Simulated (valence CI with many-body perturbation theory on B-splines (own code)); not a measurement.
Values are calculated unless marked as measured or tabulated.
# Cn46+: magnetic and hyperfine properties of the levels

Level of theory: relativistic CI+MBPT: six valence electrons over a frozen Dirac-Fock core [Kr] 4d10 4f14, radial functions for each j: 9 s, 9 p, 8 d, 6 f, 3 g, 1 h, with the one-electron correlation potential Σ1 (screened to all orders), the two-electron term Σ2, the three-electron term Σ3, Breit, model QED; selected single and double excitations, second order for the rest, scaled by the run's own slope (own B-spline code, finite nucleus).

The last digits are not significant, and no measured levels were compared; by estimate large intervals hold to a few tenths of a per cent, small ones and those within an open d or f shell to about a per cent. The list stops below the first excitations out of the core. The start configuration was taken from a lighter ion of the sequence.

A/g_I is the dipole constant over the nuclear g factor μ/I (μ in nuclear magnetons, uniformly magnetised nucleus), B/Q the quadrupole constant per barn. Both hold the static response of the core; the bare values leave it out. Large factors of s and p1/2 electrons are usually good to 5 to 10 %; those of open d and f shells near neutrality can be off by tens of per cent, and small factors of p3/2, d and f electrons come from cancelling terms and can be off by a factor of two or in sign, in half-filled shells by more. B is blank for J = 1/2, where it vanishes, and for nearly pure S terms. Energies count from the lowest level. Levels with J = 0 are left out.

Levels are named by their leading jj configuration (3d3/2^4 stands for four electrons in 3d with j = 3/2), which in mixed levels can hold well under half, so a name can repeat and another be missing.

| Level | E (cm⁻¹) | g | A/g_I (MHz) | A/g_I bare | B/Q (MHz/b) | B/Q bare |
| --- | --- | --- | --- | --- | --- | --- |
| (5s^2 5p1/2^2 5p3/2^2) J=2 | 0 | 1.333 | 76400 | 70900 | 12200 | 11800 |
| (5s^2 5p1/2^2 5p3/2 5d3/2) J=2 | 1356000 | 1.049 | 59900 | 55900 | -3130 | -3140 |
| (5s^2 5p1/2^2 5p3/2 5d3/2) J=1 | 1383000 | 1.099 | 55800 | 51700 | -91600 | -86900 |
| (5s^2 5p1/2^2 5p3/2 5d3/2) J=3 | 1385000 | 1.083 | 58600 | 54500 | 221000 | 211000 |
| (5s^2 5p1/2^2 5p3/2 5d5/2) J=4 | 1719400 | 1.251 | 35700 | 33300 | 218000 | 206000 |
| (5s^2 5p1/2^2 5p3/2 5d5/2) J=2 | 1752800 | 1.230 | 21400 | 20100 | -130000 | -125000 |
| (5s^2 5p1/2^2 5p3/2 5d5/2) J=3 | 1822900 | 1.216 | 31300 | 29300 | -13700 | -14500 |
| (5s^2 5p1/2^2 5p3/2 5d5/2) J=1 | 1849000 | 1.063 | -38300 | -35100 | 27000 | 25200 |
| (5s^2 5p1/2 5p3/2^3) J=1 | 2126900 | 1.497 | -546000 | -531000 | -99800 | -95700 |
| (5s^2 5p1/2 5p3/2^3) J=2 | 2154800 | 1.157 | 699000 | 674000 | -211000 | -203000 |
| (5s^2 5p1/2^2 5d3/2^2) J=2 | 2734200 | 0.775 | 42400 | 39900 | 556 | 399 |

Time and hardware: the calculation behind this took 7.6 min of wall time on one thread of Intel Xeon at 2.3 GHz. The host was shared with other jobs.
